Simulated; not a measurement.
`C[O][GeH]([Cl])[O]C` + `C[Si](O)([SiH3])Cl` → `C[O][GeH]([OH])[O]C` + `C[Si]([SiH3])(Cl)Cl`  (redistribution)

Program: an electronic-structure code. Geometries: PBE0-D4/def2-TZVP. ΔE: electronic, gas phase. CCSD(T)/CBS is the MP2 limit (def2-TZVPP, def2-QZVPP) plus CCSD(T) − MP2 in def2-TZVPP, frozen cores. Functionals use def2-TZVPP. B3LYP here is the variant with VWN-RPA as its local correlation; programs differ in this. For Ge outer-core shells are correlated without core-valence functions, which leaves a few kJ/mol of doubt a bond. Scalar relativity is left out up to krypton. One conformer a species, not always the lowest.

**Question.** Is it downhill or uphill in electronic energy at CCSD(T)/CBS, and by how much? (Best estimate.)

**Answer.** The calculation gave: Uphill: ΔE = +0.36 eV.

**Question.** What do these levels give: ωB97M-V, PBE, B3LYP, CCSD/def2-TZVPP, HF/def2-QZVPP, MP2/CBS(def2)? (Estimate.)

**Answer.** The calculation gave: ωB97M-V 0.38, PBE 0.37, B3LYP 0.42, CCSD/def2-TZVPP 0.38, HF/def2-QZVPP 0.46, MP2/CBS(def2) 0.34 eV.

Largest T1 diagnostic among the species: 0.012.

In def2-TZVPP, CCSD(T) changes the Hartree–Fock value by −0.09 eV (the triples alone add −0.01 eV) and MP2 changes it by −0.10 eV.

Wall-clock times of runs on species here (11 to 14 atoms): PBE0-D4/def2-TZVPP single point (4 runs), 1.8 to 6.5 s each on 2 to 4 threads, plus one NVIDIA H100 GPU for 2 of the runs; PBE0-D4/def2-TZVP vibrational analysis (2 runs), 3.2 to 3.6 min each on 4 threads. They ran on AMD EPYC 7R13 or Arm Neoverse V1 (where recorded). Some hosts and some GPUs were shared, and the program was a development build.
